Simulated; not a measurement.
Values are calculated unless marked as measured or tabulated.
Problem. Species: Cn40+. Configuration: [Xe] 4f14 5d2 6s2 (not the ground configuration). Level of theory: Dirac Kohn-Sham, PBE, spin-unpolarised, spherical densities, point nucleus; open shells are shared between the two j in proportion to 2j + 1 (a radial shooting solver on a logarithmic mesh with Libxc functionals). Some entries of the table are withheld. Estimate them.

| orbital | occ. | eigenvalue (eV) | <1/r> (bohr^-1) |
|---|---|---|---|
| 1s1/2 | 2 | -194382.8 | 192.6 |
| 2s1/2 | 2 | -40636.78 | 51.46 |
| 2p1/2 | 2 | -39383.27 | 51.00 |
| 2p3/2 | 4 | -28474.35 | 28.75 |
| 3s1/2 | 2 | -11891.83 | 17.89 |
| 3p1/2 | 2 | -11343.76 | (1) |
| 3p3/2 | 4 | -8696.380 | (2) |
| 3d3/2 | 4 | (3) | 11.64 |
| 3d5/2 | 6 | (4) | 10.78 |
| 4s1/2 | 2 | -4341.496 | 7.614 |
| 4p1/2 | 2 | -4085.556 | 7.461 |
| 4p3/2 | 4 | -3317.155 | 5.449 |
| 4d3/2 | 4 | -2949.716 | 5.290 |
| 4d5/2 | 6 | -2824.837 | 4.984 |
| 4f5/2 | 6 | -2346.977 | 4.785 |
| 4f7/2 | 8 | -2309.420 | 4.671 |
| 5s1/2 | 2 | (5) | 3.697 |
| 5p1/2 | 2 | -1911.961 | 3.590 |
| 5p3/2 | 4 | -1654.087 | 2.852 |
| 5d3/2 | 0.8 | -1487.474 | 2.719 |
| 5d5/2 | 1.2 | -1445.302 | 2.607 |
| 6s1/2 | 2 | (6) | 2.136 |

Solution. 
(1) 3p1/2 <1/r> (bohr^-1): 17.67
(2) 3p3/2 <1/r> (bohr^-1): 11.74
(3) 3d3/2 eigenvalue (eV): -7940.207
(4) 3d5/2 eigenvalue (eV): -7490.503
(5) 5s1/2 eigenvalue (eV): -2028.151
(6) 6s1/2 eigenvalue (eV): -1171.401

Run time: the calculation behind this took 0.22 s of wall time on one thread (processor not recorded).
